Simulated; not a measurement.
Values are calculated unless marked as measured or tabulated.
Tc II, 42 electrons, occupied as [Kr] 4d5 5s1.

Level of theory: Dirac Kohn-Sham, PBE, spin-unpolarised, spherical densities, finite nucleus; open shells fill j = l - 1/2 first; Fermi nuclear charge, rms radius 4.4112 fm (a radial shooting solver on a logarithmic mesh with Libxc functionals).

Energy parts (eV):
part                       energy
total                 -116626.049
kinetic                121143.823
electron-nucleus      -281515.005
Hartree                 47235.974
exchange-correlation    -3490.841

Orbitals (lengths in bohr, moments of r in powers of bohr; r(90%) holds 90 % of the orbital's charge):
\begin{tabular}{lrrrr}
orbital & occ. & eigenvalue (eV) & r(90%) & small-component weight \\ \hline
1s1/2 & 2 & -20864.93 & 0.0614 & 2.46e-02 \\
2s1/2 & 2 & -2982.500 & 0.231 & 5.07e-03 \\
2p1/2 & 2 & -2750.805 & 0.208 & 5.08e-03 \\
2p3/2 & 4 & -2632.551 & 0.214 & 4.91e-03 \\
3s1/2 & 2 & -525.6465 & 0.613 & 1.37e-03 \\
3p1/2 & 2 & -436.6010 & 0.618 & 1.31e-03 \\
3p3/2 & 4 & -416.8272 & 0.634 & 1.27e-03 \\
3d3/2 & 4 & -259.3265 & 0.633 & 1.15e-03 \\
3d5/2 & 6 & -255.5258 & 0.638 & 1.14e-03 \\
4s1/2 & 2 & -80.7824 & 1.54 & 3.19e-04 \\
4p1/2 & 2 & -54.8061 & 1.71 & 2.70e-04 \\
4p3/2 & 4 & -51.8651 & 1.75 & 2.59e-04 \\
4d3/2 & 4 & -14.1973 & 2.66 & 1.40e-04 \\
4d5/2 & 1 & -13.9029 & 2.69 & 1.37e-04 \\
5s1/2 & 1 & -11.3699 & 4.47 & 4.34e-05 \\
5p1/2 & 0 & -7.0085 & 5.64 & 2.75e-05 \\
5p3/2 & 0 & -6.7838 & 5.77 & 2.63e-05 \\
\end{tabular}

The highest occupied level is 5s1/2 at -11.370 eV. Summed over all electrons, <r^2> = 42.97 bohr^2, which gives a Langevin (diamagnetic) susceptibility term of -34 x 10^-6 cm^3/mol. The electron density at the nucleus is 1.002e+05 e/bohr^3.

The run behind this needed 0.12 s of wall time on one thread of Arm Neoverse V2. The host was shared with other jobs, which can slow a run.
